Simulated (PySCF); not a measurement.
Vertical excitation energies

Compound: SnEt(vinyl)3, C₈H₁₄Sn.
Cartesian coordinates in Å at the PBE0-D3(BJ)/def2-SVP level; atoms count from 1:
```
atom  x, y, z in Å
Sn1   -0.088    0.021    0.079
C2    -0.056    0.061    2.242
C3     0.651   -1.147    2.844
H4    -1.099    0.127    2.591
H5     0.441    0.998    2.540
H6     0.666   -1.106    3.946
H7     0.158   -2.092    2.564
H8     1.699   -1.214    2.511
C9     1.923    0.012   -0.666
C10    2.498    1.075   -1.237
H11    2.507   -0.913   -0.579
H12    1.968    2.026   -1.363
H13    3.529    1.047   -1.611
C14   -1.101    1.721   -0.741
C15   -0.995    2.083   -2.023
H16   -1.745    2.319   -0.083
H17   -0.367    1.536   -2.737
H18   -1.529    2.952   -2.429
C19   -1.098   -1.744   -0.604
C20   -2.152   -1.696   -1.425
H21   -0.737   -2.727   -0.273
H22   -2.555   -0.746   -1.795
H23   -2.661   -2.603   -1.773
```

Method: PySCF, TDDFT CAM-B3LYP/def2-SVPD, vertical, gas phase, core orbitals frozen in the response, def2 core potentials past Kr. Spin–orbit coupling is left out.

```csv
state,E (eV),λ (nm),ν̃ (cm⁻¹),f,"main configurations (H = HOMO, L = LUMO)"
S1,5.95,208.3,48010,0.012,"H-1→L (46%), H-4→L (13%), H→L+3 (12%)"
S2,6.04,205.3,48710,0.0046,"H-2→L+1 (61%), H-3→L+1 (11%), H-2→L (10%)"
S3,6.13,202.4,49420,0.039,"H→L (39%), H-1→L+3 (17%), H-2→L (10%)"
S4,6.59,188.3,53120,0.045,"H→L+1 (69%), H→L (14%)"
S5,6.69,185.4,53940,0.041,"H-1→L+1 (26%), H→L (19%), H→L+1 (10%)"
S6,6.83,181.5,55090,0.135,"H-1→L+1 (45%), H→L (12%), H→L+2 (10%)"
S7,6.91,179.3,55770,0.413,"H→L+3 (37%), H-1→L (17%), H→L+2 (16%)"
S8,7.05,175.8,56880,0.038,"H→L+2 (51%), H→L+3 (11%)"
S9,7.18,172.7,57920,0.075,"H-3→L+1 (44%), H-3→L (9%)"
S10,7.26,170.7,58580,0.064,"H-2→L (27%), H-1→L+3 (13%), H→L+4 (12%)"
```

Triplets (Tamm–Dancoff): T1 4.24 eV, H-3→L+1 (29%), H-4→L+1 (19%), H-1→L+1 (11%); T2 4.27 eV, H→L (20%), H-5→L (16%), H-3→L+3 (10%); T3 4.28 eV, H-1→L (18%), H-5→L+3 (14%), H→L+3 (11%); T4 5.50 eV, H-1→L (27%), H-2→L+1 (22%), H-4→L (13%).

The lowest singlet lies at 5.95 eV (208 nm, ultraviolet) and is weak; its leading configuration is HOMO-1→LUMO (46%). The strongest level in the table is S7 at 6.91 eV (179 nm, f = 0.413). Löwdin shares by element: HOMO carbon 45% or more, tin 13% (atoms not listed hold the other 42%); LUMO carbon 56% or more (atoms not listed hold the other 44%). Weighted by f, the mean energy of these states is 6.87 eV. The listed states span 1.31 eV, and the widest gap between neighbours is 0.46 eV (S3 to S4). Only the lowest 10 singlets were computed, as vertical energies without vibronic structure.

One conformer stands for the species.

A run of the TDDFT CAM-B3LYP/def2-SVPD calculation behind this (23 atoms in its input) took 3 min on one thread of Arm Neoverse V1, with a peak memory of 1.8 GiB. The host was shared with other jobs.
